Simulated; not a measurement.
Consider the formal exchange of groups at the Sb–S bond: `[CH3][SbH][SH]` + `CCCC(C)=O` → `[CH3][SbH][C](C)=O` + `CCCS`.

Calculated with an electronic-structure code (gas phase, PBE0-D4/def2-TZVP geometries, no zero-point term in ΔE). CCSD(T)/CBS adds triple-zeta CCSD(T) − MP2 to the extrapolated MP2 energy (def2 sets, frozen cores). DFT in def2-TZVPP. B3LYP here is the variant with VWN-RPA as its local correlation; programs differ in this. Elements past krypton have def2 core potentials. For Sb outer-core shells are correlated without core-valence functions, which leaves a few kJ/mol of doubt a bond. Each species was taken in one conformer, which may not be the lowest.

CCSD(T)/CBS gives +96.1 kJ/mol.

Task: Another level gave +94.1 kJ/mol. Which?
A. B3LYP/def2-TZVPP
B. HF/def2-TZVPP
C. CCSD/def2-TZVPP
D. PBE-D4/def2-TZVPP

Result: A. B3LYP 94.1, PBE-D4 86.1, CCSD/def2-TZVPP 98.5, HF/def2-TZVPP 118.3 kJ/mol.

Largest T1 diagnostic among the species: 0.015.

In def2-TZVPP, CCSD(T) changes the Hartree–Fock value by −25.1 kJ/mol (the triples alone add −5.3 kJ/mol) and MP2 changes it by −24.6 kJ/mol. From PBE to PBE0 (25 % exact exchange), in def2-TZVPP and without D4, ΔE moves by +10.7 kJ/mol.

CCSD(T)/CBS has its own doubt, a few kJ/mol and more with outer-core shells, so smaller differences from it don't rank the levels.

Wall times of runs on species here (8 to 16 atoms): PBE-D4/def2-TZVPP single point (4 runs), 2 to 3.9 s each on 2 to 4 threads, plus one NVIDIA H100 GPU for one of the runs; PBE0-D4/def2-TZVP vibrational analysis, 2.2 min on 2 threads. They ran on various AMD EPYC, Arm Neoverse and Intel Xeon processors. The hosts and some GPUs were shared with other jobs. The program was a development build.
